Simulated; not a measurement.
A geometry optimisation was started from the structure below. H5OSi2 (intended: SMILES [SiH2]O[SiH3]), torsions set: Si1-O2-Si3-H6 = 180 deg, H4-Si1-O2-Si3 = 180 deg.

```xyz
8

Si     1.6922    -0.6913     0.0033
O      0.1141    -0.3247    -0.1052
Si    -1.2968     0.3945     0.2322
H      2.0141    -1.6945    -1.0047
H      2.4483     0.5504    -0.0754
H     -2.2986    -0.1401    -0.6881
H     -1.6413     0.0927     1.6193
H     -1.0320     1.8132     0.0184
```
Charge 0, spin multiplicity 2.

### Question
Describe the outcome of relaxing it with PBE/def2-TZVP, unrestricted.

### Answer
After 13 energy evaluations the energy has fallen by 15.17 kJ/mol and the intended bonds are there. The end point (C1): minimum. The set torsions now read 170, -170°.

Final geometry:
Bonds (Å): Si1–O2 1.657, Si1–H4 1.501, Si1–H5 1.506, O2–Si3 1.658, Si3–H6 1.491, Si3–H7 1.495, Si3–H8 1.496; angles (°): O2–Si1–H4 107.2, O2–Si1–H5 109.9, H4–Si1–H5 110.3, Si1–O2–Si3 143.3, O2–Si3–H6 107.6, O2–Si3–H7 110.0, O2–Si3–H8 110.3, H6–Si3–H7 109.8, H6–Si3–H8 109.9, H7–Si3–H8 109.2.

At the end point <S²> = 0.75. Bonds are judged by distance (1.2 times the sum of covalent radii, 1.32 for bridging hydrogen, 1.5 where pieces are held stiffly; atoms across a flat four-ring of two O, N, S or halogen bridges, and doubly bridged s-block atoms, are not joined).
